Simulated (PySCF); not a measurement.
NICS in rings of unrelated molecules.

NICS is the negative of the GIAO shielding at a point without a nucleus: at the ring centre (0) and 1 Å above and below it (1); zz is the component along the ring normal. Level: GIAO PBE0/pcSseg-1 (PySCF, non-relativistic, gas phase) on the PBE0-D3(BJ)/def2-SVP geometries, one conformer each. Spin–orbit coupling is left out although an atom past zinc is present. Atom numbers follow the mapped SMILES.

**Question.** Order these rings by mean NICS(1)zz, lowest (most negative) first (ppm).
A. ring C2–C3–C4–C5–C10–C11 in `[O-:1][c:2]1[cH:3][cH:4][c:5]2[cH:6][cH:7][cH:8][cH:9][c:10]2[cH:11]1` (charge -1)
B. ring B2–N3–B4–N5 in `[Br:1][BH-:2]1[NH2+:3][BH2-:4][NH2+:5]1`
C. ring C3–C4–C5–C6 in `[GeH3:1][NH:2][CH:3]1[CH2:4][CH2:5][CH2:6]1`
D. ring Si3–C4–C5–C6–Si7 in `[N:1]#[C:2][Si@@H:3]1[CH2:4][CH2:5][CH2:6][SiH2:7]1`
E. ring C5–S6–C7–C8–C9 in `[SiH3:1][NH:2][c:3]1[cH:4][c:5]2[s:6][cH:7][cH:8][c:9]2[s:10]1`

**Answer.** E (-22.9), A (-19.8), D (-2.0), B (1.6), C (2.8).

| SMILES | ring | NICS(0) | NICS(1) | NICS(1)zz | HOMA | rms pucker (Å) | ring atoms with four or more neighbours |
| --- | --- | --- | --- | --- | --- | --- | --- |
| [SiH3]Nc1cc2sccc2s1 | 5-membered ring with S; formal bonds all aromatic | -12.2 | -10.2 | -22.9 | 0.82 | 0.00 | 0 |
| [O-]c1ccc2ccccc2c1 | 6-membered carbocycle; formal bonds all aromatic | -5.8 | -8.8 | -19.8 | 0.41 | 0.00 | 0 |
| N#C[Si@@H]1CCC[SiH2]1 | 5-membered ring with 2 Si; formal bonds all single | -4.4 | -4.0 | -2.0 | – | 0.21 | 5 |
| Br[BH-]1[NH2+][BH2-][NH2+]1 | 4-membered ring with 2 B and 2 N; formal bonds all single | -5.1 | -0.9 | 1.6 | – | 0.06 | 4 |
| [GeH3][NH]C1CCC1 | 4-membered carbocycle; formal bonds all single | -3.5 | -2.3 | 2.8 | – | 0.14 | 4 |

NICS(0) gives another order. The isotropic NICS(1) gives another order. HOMA uses Krygowski's 1993 parameters; it is left out where a ring has a four-coordinate atom, a triple bond, no multiple bond or a kind of bond without parameters. NICS(1) and NICS(1)zz are means over the two faces.

Cost: 5 timed runs behind this (PBE0/pcSseg-1 NMR shielding; inputs of 12 to 18 atoms) took 19 s to 2 min of wall time each (median 41 s), on 1 to 2 threads of various AMD EPYC, Arm Neoverse and Intel Xeon processors (where recorded). Some hosts were shared, so the times are rough.
